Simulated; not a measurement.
Born–Oppenheimer molecular dynamics of CH₁₀AlNO₂ (15 atoms, charge 0, multiplicity 1). It starts from a rough guess of a transition structure, not a stationary point.

Computed with an electronic-structure code, UKS PBE-D4/STO-3G.

```yaml
ensemble: NVE (velocity Verlet)
time_step: 0.5 fs
steps_asked: 150
starting_velocities_drawn_for: 1000 K
seed: 71947
```

Frames 5 fs apart, positions in Å.

Velocities at 5 fs (Å/ps):

```
Al 7.00 4.16 -0.63
H -67.23 -30.69 -10.30
C -6.01 -8.65 6.12
N -3.36 -0.88 -1.16
H -17.28 0.76 -3.68
O 5.19 10.00 3.36
H -43.34 24.43 -3.83
O -7.08 -10.05 -6.63
H -22.16 7.96 20.75
H 48.18 -5.77 6.53
H -11.72 16.06 -1.27
H 17.20 18.37 16.93
H 10.70 -0.04 -1.44
H 38.49 -14.73 -5.07
H 7.92 -11.63 -6.62
```

```xyz
15
Properties=species:S:1:pos:R:3 time_fs=5 energy_less_start_eV=0.420 T=752
Al -0.101 -0.715 -0.164
H 1.352 -0.136 0.340
C -1.190 -0.989 1.551
N 0.117 -1.737 -1.596
H 0.212 2.109 -0.414
O -0.639 1.325 -0.897
H 1.449 0.960 0.479
O 1.359 2.241 0.116
H -1.282 -0.076 2.215
H -2.296 -1.282 1.362
H -0.793 -1.805 2.226
H 0.401 -2.777 -1.522
H 0.396 -1.463 -2.608
H -0.536 1.386 -2.036
H 1.143 2.638 1.153
15
Properties=species:S:1:pos:R:3 time_fs=10 energy_less_start_eV=0.427 T=746
Al -0.077 -0.683 -0.166
H 1.160 -0.150 0.375
C -1.207 -1.015 1.573
N 0.099 -1.743 -1.606
H 0.144 1.946 -0.495
O -0.614 1.359 -0.887
H 1.257 1.252 0.311
O 1.324 2.182 0.100
H -1.335 -0.136 2.194
H -2.204 -1.363 1.332
H -0.792 -1.772 2.235
H 0.466 -2.680 -1.422
H 0.434 -1.440 -2.504
H -0.327 1.304 -1.787
H 1.190 2.557 0.970
15
Properties=species:S:1:pos:R:3 time_fs=15 energy_less_start_eV=0.139 T=917
Al -0.077 -0.638 -0.161
H 1.316 0.040 0.518
C -1.203 -1.041 1.548
N 0.066 -1.741 -1.598
H 0.296 1.976 -0.426
O -0.615 1.337 -0.865
H 1.274 0.915 0.312
O 1.302 2.154 0.067
H -1.362 -0.086 2.156
H -2.248 -1.466 1.275
H -0.705 -1.798 2.234
H 0.542 -2.673 -1.351
H 0.564 -1.356 -2.499
H -0.062 1.206 -1.862
H 1.153 2.618 1.044
15
Properties=species:S:1:pos:R:3 time_fs=20 energy_less_start_eV=-0.499 T=1295
Al -0.098 -0.576 -0.148
H 1.461 -0.089 0.652
C -1.185 -1.062 1.490
N 0.032 -1.732 -1.586
H 0.227 2.063 -0.295
O -0.611 1.257 -0.868
H 1.547 0.943 0.433
O 1.314 2.143 0.055
H -1.371 -0.159 2.035
H -2.139 -1.502 1.268
H -0.653 -1.735 2.143
H 0.603 -2.588 -1.351
H 0.671 -1.350 -2.305
H -0.097 1.152 -1.666
H 1.088 2.548 0.932
15
Properties=species:S:1:pos:R:3 time_fs=25 energy_less_start_eV=-0.503 T=1300
Al -0.129 -0.505 -0.129
H 1.444 -0.228 0.626
C -1.141 -1.070 1.396
N 0.000 -1.713 -1.565
H 0.040 1.761 -0.371
O -0.615 1.141 -0.845
H 1.695 1.233 0.443
O 1.353 2.135 0.058
H -1.419 -0.132 2.015
H -2.154 -1.596 1.196
H -0.547 -1.735 2.100
H 0.615 -2.552 -1.248
H 0.797 -1.238 -2.201
H -0.041 1.113 -1.805
H 1.094 2.573 1.007
15
Properties=species:S:1:pos:R:3 time_fs=30 energy_less_start_eV=-0.464 T=1272
Al -0.143 -0.453 -0.103
H 1.183 -0.168 0.374
C -1.120 -1.066 1.317
N -0.016 -1.677 -1.551
H 0.321 1.638 -0.287
O -0.625 1.009 -0.852
H 1.769 1.161 0.421
O 1.383 2.149 0.075
H -1.433 -0.258 1.947
H -2.000 -1.644 1.130
H -0.495 -1.668 1.950
H 0.534 -2.453 -1.062
H 0.768 -1.195 -2.037
H -0.252 1.086 -1.754
H 1.176 2.616 0.967
15
Properties=species:S:1:pos:R:3 time_fs=35 energy_less_start_eV=-0.089 T=1049
Al -0.155 -0.442 -0.094
H 1.420 0.135 0.285
C -1.114 -1.062 1.269
N -0.040 -1.628 -1.518
H 0.351 1.636 -0.376
O -0.632 0.934 -0.852
H 1.669 1.019 0.349
O 1.420 2.161 0.092
H -1.531 -0.280 2.009
H -1.978 -1.762 0.983
H -0.380 -1.694 1.867
H 0.476 -2.397 -0.933
H 0.881 -1.194 -2.014
H -0.443 0.976 -1.904
H 1.211 2.654 0.984
15
Properties=species:S:1:pos:R:3 time_fs=40 energy_less_start_eV=-0.042 T=1022
Al -0.147 -0.465 -0.101
H 1.699 0.033 0.342
C -1.139 -1.079 1.293
N -0.038 -1.575 -1.477
H 0.268 1.858 -0.516
O -0.633 0.948 -0.872
H 1.535 1.123 0.308
O 1.449 2.173 0.090
H -1.592 -0.420 1.978
H -1.836 -1.770 0.843
H -0.417 -1.690 1.799
H 0.380 -2.412 -0.965
H 0.838 -1.339 -1.970
H -0.711 0.774 -1.895
H 1.145 2.594 1.026
15
Properties=species:S:1:pos:R:3 time_fs=45 energy_less_start_eV=-0.482 T=1283
Al -0.112 -0.494 -0.104
H 1.513 -0.244 0.397
C -1.159 -1.114 1.331
N -0.025 -1.549 -1.444
H 0.311 1.928 -0.621
O -0.636 1.030 -0.899
H 1.602 0.952 0.350
O 1.441 2.205 0.069
H -1.788 -0.460 2.073
H -1.862 -1.815 0.765
H -0.468 -1.787 1.933
H 0.177 -2.550 -1.077
H 0.869 -1.395 -2.071
H -0.840 0.698 -1.853
H 1.069 2.476 0.971
15
Properties=species:S:1:pos:R:3 time_fs=50 energy_less_start_eV=-0.609 T=1361
Al -0.071 -0.509 -0.091
H 1.251 -0.162 0.468
C -1.188 -1.167 1.381
N 0.007 -1.569 -1.449
H 0.447 1.726 -0.658
O -0.626 1.138 -0.906
H 1.622 0.944 0.278
O 1.416 2.204 0.031
H -1.823 -0.586 1.989
H -1.898 -1.805 0.864
H -0.673 -1.819 2.073
H -0.120 -2.597 -1.306
H 0.763 -1.454 -2.113
H -0.848 0.743 -1.891
H 0.894 2.384 0.985
15
Properties=species:S:1:pos:R:3 time_fs=55 energy_less_start_eV=-0.438 T=1260
Al -0.052 -0.514 -0.065
H 1.390 0.200 0.600
C -1.211 -1.228 1.411
N 0.032 -1.608 -1.471
H 0.422 1.646 -0.760
O -0.603 1.226 -0.896
H 1.581 1.250 0.218
O 1.382 2.167 -0.002
H -1.901 -0.438 1.970
H -1.998 -1.913 0.936
H -0.788 -1.888 2.235
H -0.402 -2.578 -1.559
H 0.770 -1.540 -2.257
H -0.663 0.955 -1.863
H 0.811 2.306 0.773
15
Properties=species:S:1:pos:R:3 time_fs=60 energy_less_start_eV=-0.091 T=1051
Al -0.039 -0.520 -0.029
H 1.319 0.158 0.619
C -1.256 -1.280 1.433
N 0.062 -1.645 -1.502
H 0.399 1.893 -0.761
O -0.582 1.277 -0.871
H 1.754 1.085 0.363
O 1.352 2.168 -0.062
H -1.764 -0.428 1.840
H -2.000 -1.950 1.024
H -0.821 -1.817 2.267
H -0.635 -2.389 -1.735
H 0.710 -1.633 -2.301
H -0.437 1.158 -1.968
H 0.603 2.372 0.742
```

Of the whole run (75 fs, mean temperature of the second half 1120 K): The conserved energy stayed within 0.62 meV per atom of its start (net change 0.13 meV per atom), so the integration is sound. A run of 0.075 ps of so small a system gives no equilibrium averages. The orbitals were unrestricted but ended closed-shell. Limits of this set-up: minimal basis.

Run time: 8.5 min on 1 thread of Arm Neoverse V2 (shared host), peak memory 0.12 GiB.
